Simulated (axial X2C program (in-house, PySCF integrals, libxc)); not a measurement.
**What spin–orbit coupling does to CrAt⁺**

Computed with an axial X2C code built on PySCF integrals. Spin-free means the one-electron spin-free X2C Hamiltonian; two-component (2c) means X2C with spin–orbit coupling and atomic mean-field two-electron Coulomb and Gaunt terms, so the difference of the two also holds small scalar two-electron terms. Basis: At dyall-cv3z [12s14p10d5f1g], Cr dyall-cv3z [9s10p6d3f2g] (cores contracted in-house); Gaussian nuclei, density fitting, unrestricted open shells. Masses: At 209.987 u, Cr 51.941 u.

Spin-free state: M_S = 2, Λ = 1 (beyond evenly filled blocks: σα, π+α, δ+α, δ-α); fragments At + Cr+.

```tsv
level	Re (Å)	ωe (cm⁻¹)	De (eV)	μ (D)
PBE0	2.581	226.7	1.692	8.24
```

Dipoles are positive if Cr is the positive end and refer to the centre of mass.

Two-component determinant lowest at the distance of the search:

Ω = 1 (⟨Sz⟩ = 2.01, ⟨Lz⟩ = -1.01 at PBE0); fragments At + Cr+.

```csv
level,Re (Å),ωe (cm⁻¹),De (eV),μ (D)
PBE0,2.647,195.9,1.551,7.27
```

Question: From the two tables, how do the constants change at the PBE0 level (2c against spin-free)?

Answer: At the PBE0 level Re goes up by 0.066 Å and ωe drops by 30.8 cm⁻¹; De changes by -0.141 eV.

The state is one determinant whose occupation by symmetry is held fixed; it was picked as the lowest of a PBE0 search that is not exhaustive. Dissociation energies refer to the lowest single-determinant-based atoms at the same level and basis. Density functionals use the spin component along the axis (collinear). Other states lie close and PBE0, whose exact exchange favours high spin, may order them wrongly; the determinant shown need not be the ground state. The nearest other spin-free determinant of the search, M_S = 2, Λ = 0, lies 0.38 eV up at the distance of the search. Without a current term, density functionals place determinants with orbital angular momentum somewhat too high. With several unpaired electrons one determinant need not be a pure state. Open-shell Ω = 0 determinants with evenly filled partner blocks cannot be reached by this program, so the Ω shown need not be the lowest component. The determinant is spin-polarised beyond a pure state at some levels (its spin-free form has ⟨S²⟩ too high), which makes Re and μ there less reliable.

Of two timed runs behind this (inputs of 2 atoms), the shorter needed 8.4 s of wall time and the longer 13 s, on one thread of Arm Neoverse V1. The hosts were shared with other jobs, which can slow a run.
